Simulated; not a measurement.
## Nudged elastic band run: CH2FOSi

Input file:

```yaml
crystal:
  periodic: [false, false, false]
  atoms:
    - { symbol: C, position_ang: [-0.566846, 0.985234, -0.838731] }
    - { symbol: Si, position_ang: [-0.183508, -0.417704, -0.007178] }
    - { symbol: O, position_ang: [1.079249, -0.654233, 1.006465] }
    - { symbol: F, position_ang: [-0.60853, -1.886648, -0.449062] }
    - { symbol: H, position_ang: [-1.222855, 1.817418, -1.028686] }
    - { symbol: H, position_ang: [1.502491, 0.155934, 1.317182] }
magnetization:
  spin_polarized: true
  initial_magnetization: 1
basis:
  gaussian: { orbitals: "6-31G*" }
hamiltonian:
  xc: pbe0
  dispersion: d4
neb:
  order_check: false
  images: 5
  f_tol: 0.05
  max_iterations: 60
  initial_path: idpp
  final_atoms:
    - { symbol: C, position_ang: [-0.8390666, 0.99567197, -0.5441509] }
    - { symbol: Si, position_ang: [-0.05733377, -0.42858187, -0.1508324] }
    - { symbol: O, position_ang: [1.09359112, -0.65382248, 0.99070905] }
    - { symbol: F, position_ang: [-0.62744883, -1.88950382, -0.42360538] }
    - { symbol: H, position_ang: [-1.05823699, 1.81748855, -1.20371913] }
    - { symbol: H, position_ang: [1.48849607, 0.15874864, 1.33158876] }
```

Launched with:

```bash
$ dft run input.yaml --threads 1 --pin off --max-ram 2048MiB --backend cpu --events-out ev --progress --plain --runs-dir out
```

Output, in part (warnings, iteration lines, the closing report on the highest movable image, with atoms numbered from 0):

```
NEB end point (image 0): max|allowed force component| = 1.163e-2 eV/Å (the criterion of neb.relax_end_points is 1.000e-2)
NEB end point (image 6): max|allowed force component| = 1.782e-2 eV/Å (the criterion of neb.relax_end_points is 1.000e-2)
NEB iter   1: max|band force component| = 3.256e-1 eV/Å  barrier→ = 0.0127 eV  barrier← = 0.0125 eV  CI = image 3  Δτ_max = 0.0074 Å  (355 SCF iters)
NEB iter   2: max|band force component| = 1.247e-1 eV/Å  barrier→ = 0.0102 eV  barrier← = 0.0101 eV  CI = image 3  Δτ_max = 0.0126 Å  (184 SCF iters)
NEB iter   3: max|band force component| = 7.566e-2 eV/Å  barrier→ = 0.0096 eV  barrier← = 0.0094 eV  CI = image 3  Δτ_max = 0.0128 Å  (187 SCF iters)
NEB iter   4: max|band force component| = 3.537e-2 eV/Å  barrier→ = 0.0096 eV  barrier← = 0.0094 eV  CI = image 3  Δτ_max = 0.0000 Å  (434 SCF iters)
Total energy: -13699.77666059 eV, -503.4575062345 hartree
Atom 0 at    -0.803856     0.980295    -0.571348 Å, force    -0.008226    -0.020579    -0.006542 eV/Å
Atom 1 at    -0.096635    -0.430377    -0.096063 Å, force    -0.002433     0.017391     0.014341 eV/Å
Atom 2 at     1.196782    -0.653440     0.879123 Å, force    -0.000405    -0.012154    -0.004381 eV/Å
Atom 3 at    -0.545685    -1.898222    -0.511858 Å, force     0.004020     0.006828    -0.002972 eV/Å
Atom 4 at    -1.336863     1.841774    -0.922958 Å, force     0.008390     0.003161     0.002194 eV/Å
Atom 5 at     1.586258     0.159971     1.223094 Å, force    -0.001345     0.005352    -0.002640 eV/Å
Dipole moment:     0.211450     0.328807     0.183958 e Å
```

The forces met the threshold. A vibrational analysis at the climbing image gives one clearly imaginary mode, 132i cm⁻¹: a first-order saddle point.

Final band (atoms are numbered from 1 in the order of the input):

| image | path coordinate (Å) | energy (kcal/mol) | dihedral C1–Si2–O3–H6 (°) |
| --- | --- | --- | --- |
| 0 | 0.00 | 0.0 | 16 |
| 1 | 0.09 | 0.1 | 12 |
| 2 | 0.17 | 0.2 | 7 |
| 3 | 0.26 | 0.2 | 1 |
| 4 | 0.35 | 0.2 | -5 |
| 5 | 0.43 | 0.1 | -10 |
| 6 | 0.52 | 0.0 | -14 |

The run took 54 s on 1 CPU thread of a shared host.
